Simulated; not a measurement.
Results of a calculation; reference values are marked as such.
Exchange energies: the exact (Fock) value of the Kohn-Sham orbitals and density-functional approximations, in hartree. Species: Cr14+ [Ne]; Cn [Rn] 5f14 6d10 7s2; Xe3+ [Kr] 4d10 5s2 5p3; Ni17+ [Ne] 3s1; F2+ [He] 2s2 2p3. Level of theory: non-relativistic Kohn-Sham, exchange-only PBE, spin-polarised, spherical densities, point nucleus (a radial shooting solver on a logarithmic mesh with Libxc functionals). Every spin shell is full or empty, so the densities are truly spherical. Functionals are evaluated on that one density, not self-consistently.

| functional | Cr14+ | Cn | Xe3+ | Ni17+ | F2+ |
|---|---|---|---|---|---|
| exact | -36.7134 | -595.188 | -178.117 | -44.8211 | -9.17876 |
| LDA | -33.660 | -575.65 | -169.69 | -41.223 | -8.2381 |
| PBE | -36.368 | -593.10 | -177.35 | -44.479 | -9.1020 |
| PBEsol | -35.315 | -585.72 | -174.16 | -43.200 | -8.7759 |
| revPBE | -36.552 | -593.47 | -177.58 | -44.683 | -9.1743 |
| PW86 | -36.718 | -592.09 | -177.70 | -44.907 | -9.2249 |
| OPTX | -36.699 | -608.57 | -180.44 | -44.843 | -9.1729 |
| B86b | -36.601 | -594.86 | -178.08 | -44.759 | -9.1695 |
| G96 | -36.690 | -597.88 | -178.74 | -44.833 | -9.1706 |
| EV93 | -37.044 | -591.53 | -177.51 | -45.256 | -9.4208 |
| APBE | -36.773 | -596.10 | -178.62 | -44.973 | -9.2239 |
| SCAN | -36.810 | -594.83 | -178.38 | -44.918 | -9.1840 |
| Tao-Mo | -36.528 | -590.17 | -176.64 | -44.628 | -9.1925 |
| TASK | -35.879 | -585.57 | -174.20 | -43.606 | -8.9413 |
| MVS | -36.613 | -595.21 | -178.22 | -44.655 | -9.1521 |

Cost: 5 timed runs behind this needed 0.14 to 0.36 s of wall time each (median 0.16 s), on one thread (processor not recorded).
